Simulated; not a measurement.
Input:

Input:
```yaml
crystal:
  periodic: [false, false, false]
  atoms:
    - {symbol: Ge, position_ang: [0.00178174, -0.00229427, 0.34278814]}
    - {symbol: F, position_ang: [0.71184924, 1.29400621, -0.60448421]}
    - {symbol: F, position_ang: [-0.71818432, -1.28584881, -0.61431806]}
basis:
  gaussian:
    orbitals: def2-TZVP
hamiltonian:
  xc: {name: r2SCAN}
magnetization: {spin_polarized: true, initial_magnetization: 2}
relax: {f_tol: 0.003, max_steps: 100}
```

Question: Which total energy does the run end on?

Answer: -2276.64692 Eh (r2SCAN/def2-TZVP), for the relaxed triplet of GeF2. This is an excited state; the ground state is a closed-shell singlet. The basis has 110 functions.
